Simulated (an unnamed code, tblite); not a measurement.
Cost and result up the ladder for `CO[Si](CCC(F)(F)C(F)(F)C(F)(F)C(F)(F)F)(OC)OC` (35 atoms). The state is a singlet with charge 0. Geometry: PBE-D4/def2-SVP.

The unnamed code on 2 threads of AMD EPYC 7R13 on a shared host and a share (18 GiB) of an NVIDIA H100 80GB HBM3; xTB runs through tblite on one thread. Times are rough, summed over both states, and most runs start from the orbitals of an earlier one. PBE0-D4/def2-TZVP serves as the yardstick here, not as an exact answer. The other state is a triplet.

The xTB rows come from tblite. Single mean-field runs in def2-TZVP are fitted with def2-universal-jkfit. HOMO above LUMO, or a gap near zero within one spin, warns that the state may not be the lowest or that an electron is smeared out.

xTB has no spin-polarisation term.

```
                         level  functions  wall time  vertical triplet (eV)  difference from PBE0-D4/def2-TZVP (eV)                                  remarks
                      GFN2-xTB        106          –                   7.91                                    0.33                                        –
                      GFN1-xTB        119          –                   8.17                                    0.58                                        –
PBE-D4/def2-TZVP (with forces)        766       27 s                   6.60                                   -0.99  gap within one spin near zero (triplet)
             PBE0-D4/def2-TZVP        766       29 s                   7.59                                    0.00                                        –
```

Timing: The machines and some GPUs were shared, so the times are rough. The unnamed code was a development build.
